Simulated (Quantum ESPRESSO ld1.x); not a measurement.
The polonium ion Po54+, configuration [Ar] 3d10 4s2 (the NIST ground configuration). All-electron calculation, Dirac Kohn-Sham, BLYP, spin-unpolarised, spherical densities, point nucleus. Program: ld1.x of Quantum ESPRESSO 7.5.

Normalised radial functions P(r) = r R(r) (large component), r in bohr:

r	2p3/2	3d3/2
0.00108	0.0188	0.0002
0.001362	0.0289	0.0004
0.001731	0.0449	0.0006
0.002184	0.0685	0.0010
0.002776	0.1056	0.0018
0.003501	0.1593	0.0031
0.00445	0.2419	0.0054
0.005612	0.3587	0.0094
0.007134	0.5320	0.0169
0.00907	0.7758	0.0302
0.01144	1.0951	0.0528
0.01454	1.5238	0.0934
0.01834	2.0312	0.1600
0.02331	2.6236	0.2735
0.0294	3.1954	0.4472
0.03737	3.6709	0.7168
0.04713	3.8792	1.0798
0.05992	3.7078	1.5526
0.07556	3.1374	2.0494
0.09606	2.2507	2.4848
0.1211	1.3476	2.6736
0.154	0.6186	2.4952
0.1942	0.2161	1.9631
0.2469	0.0493	1.2249
0.3114	0.0074	0.5919
0.3958	0.0006	0.1953
0.4992	0.0000	0.0432
0.6346	0.0000	0.0051
0.8003	0.0000	0.0003
1.017	0.0000	0.0000

2p3/2: eigenvalue -16724.2 eV, 0 radial nodes, <r> = 0.0619 bohr, 90 % of the charge inside 0.100 bohr. 3d3/2: eigenvalue -5655.7 eV, 0 radial nodes, <r> = 0.148 bohr, 90 % of the charge inside 0.228 bohr.

Cost: the calculation behind this took 1.2 s of wall time on one thread (processor not recorded).
